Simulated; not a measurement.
The numbers below are computed, except where a source is named.
Species: Cl4+. Configuration: [Ne] 3s2 3p(1/2: 1, 3/2: 0). Code: a radial shooting solver on a logarithmic mesh with Libxc functionals. Model: Dirac Kohn-Sham, relativistic LDA (MacDonald-Vosko exchange, VWN5 correlation), spin-unpolarised, spherical densities, finite nucleus; Fermi nuclear charge, rms radius 3.3654 fm.

Unscreened Slater integrals over Kohn-Sham orbitals (eV). Large and small components are both included. Empty in this configuration: 3p3/2.

F0(3p1/2,3p1/2): 17.024
F0(3p1/2,3s1/2): 17.533
G1(3p1/2,3s1/2): 11.753
F0(3p1/2,2p3/2): 22.952
G2(3p1/2,2p3/2): 1.8919
F0(3p1/2,2p1/2): 22.969
G0(3p1/2,2p1/2): 1.8758
F0(3p1/2,3p3/2): 16.996
G2(3p1/2,3p3/2): 8.6803
F0(3s1/2,3s1/2): 18.102
F0(3s1/2,2p3/2): 23.921
G1(3s1/2,2p3/2): 2.0237
F0(3s1/2,2p1/2): 23.936
G1(3s1/2,2p1/2): 2.0235
F0(3s1/2,3p3/2): 17.502
G1(3s1/2,3p3/2): 11.729
F0(2p3/2,2p3/2): 61.438
F2(2p3/2,2p3/2): 28.516
F0(2p3/2,2p1/2): 61.617
G2(2p3/2,2p1/2): 28.529
F0(2p3/2,3p3/2): 22.885
F2(2p3/2,3p3/2): 4.4925
G0(2p3/2,3p3/2): 1.8672
G2(2p3/2,3p3/2): 1.8937
F0(2p1/2,2p1/2): 61.797
F0(2p1/2,3p3/2): 22.902
G2(2p1/2,3p3/2): 1.8911
F0(3p3/2,3p3/2): 16.969
F2(3p3/2,3p3/2): 8.6687

Cost: the calculation behind this took 0.08 s (wall time) on one thread (processor not recorded).
